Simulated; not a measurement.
## Which method gave which barrier?

Saddle point of CH₈O₂Si, singlet (SiH₄O ([OH][SiH3]) + CH₄O ([CH3][OH]) → CH₆OSi ([CH3][O][SiH3]) + H₂O; bonds formed: Si1–O7, O2–H6; bonds broken: Si1–O2, H6–O7), PBE0-D4/def2-TZVP structure:

Si1  (-1.147, 0.333, -0.285)
O2  (-1.212, -0.862, 1.182)
H3  (-0.582, 1.340, -1.269)
H4  (-1.588, -0.735, -1.219)
H5  (-2.212, 1.185, 0.328)
H6  (0.068, -0.575, 1.074)
O7  (0.564, 0.148, 0.395)
C8  (1.730, -0.045, -0.384)
H9  (-1.698, -0.538, 1.942)
H10  (2.604, 0.237, 0.204)
H11  (1.816, -1.087, -0.704)
H12  (1.658, 0.598, -1.263)
(Å)

Basis: def2-TZVPP, with def2-QZVPP for the basis limit; cores frozen in the correlated methods. Extrapolation: Hartree–Fock as exp(−7.88 √X), correlation as X^−2.97. Four methods, as single points on the PBE0-D4 structures, gave these electronic barriers from the start structure: 22.57, 24.39, 28.22, 42.59 kcal/mol.

Problem. The methods were, in alphabetical order, CCSD(T), HF, PBE-D4, r2SCAN-D4. Which gave which? (Judge from chemistry; the calculation decides.)

Solution. By the calculation: PBE-D4 22.57; r2SCAN-D4 24.39; CCSD(T) 28.22; HF 42.59 kcal/mol. For comparison, CCSD(T) at an estimated basis limit (MP2 extrapolated from triple and quadruple zeta, plus CCSD(T) − MP2 in triple zeta) gives 27.83 kcal/mol.

No T1 diagnostic of these runs exceeds 0.012.

Labels in which every atom is bracketed show which atoms are joined, not bond orders.

For scale, one of the runs: CCSD(T)/def2-TZVPP, 247 basis functions, launched by `dft run in.yaml --threads 4 --pin off --events-out ev --progress --plain --max-ram 9574MiB`. The run took 90 s on 4 CPU threads of an Arm Neoverse V2 (shared host), with 5.2 GiB of host memory at its peak.
